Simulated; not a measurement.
Reactions of `[SH][AlH][SH]`.

Gas-phase electronic energies from the program, PBE0-D4/def2-TZVP geometries. CBS: MP2 limit from def2 TZ/QZ plus the TZ coupled-cluster correction, frozen cores. Small cases extrapolate CCSD(T) itself. Open shells (•) are unrestricted, without spin–orbit coupling. One conformer a species, not always the lowest.

(1) Order these by ΔE at CCSD(T)/CBS, lowest first. (An estimate is asked.)
A. `[SH][AlH][SH]` + `C=N` → `C=[N][AlH][SH]` + H₂S
B. `[SH][AlH][SH]` + `CNC` → `C[N](C)[AlH][SH]` + H₂S
C. `[SH][AlH][SH]` + H• → `[SH][Al][SH]`• + H₂
D. `[SH][AlH][SH]` + CH₃OH → `C[O][AlH][SH]` + H₂S
E. `[SH][AlH][SH]` + H₂ → `[AlH2][SH]` + H₂S
F. `[SH][AlH][SH]` + `[SiH3]S` → `[SiH3][S][AlH][SH]` + H₂S
G. `[SH][AlH][SH]` + `N=C(O)[SiH2][SiH3]` → `N=[C](O)[AlH][SH]` + `[SiH3][SiH2]S`
H. `[SH][AlH][SH]` → `[SH][Al][SH]`• + H•

Largest T1 diagnostic: 0.015, for `N=C(O)[SiH2][SiH3]`.

Extrapolated directly: `[SH][AlH][SH]` + H• → `[SH][Al][SH]`• + H₂; `[SH][AlH][SH]` + H₂ → `[AlH2][SH]` + H₂S; `[SH][AlH][SH]` → `[SH][Al][SH]`• + H•.

Answers

(1) C (-21.9 kcal/mol), D (-4.5 kcal/mol), F (-1.9 kcal/mol), B (+6.2 kcal/mol), A (+10.6 kcal/mol), G (+15.5 kcal/mol), E (+23.8 kcal/mol), H (+87.7 kcal/mol).

Wall times of runs on species here: PBE0-D4/def2-TZVP vibrational analysis (13 runs), 0.15 s to 3.4 min each. They ran on 2 threads of AMD EPYC 7B13 or Arm Neoverse V1 (where recorded). Some shared hosts; development build.
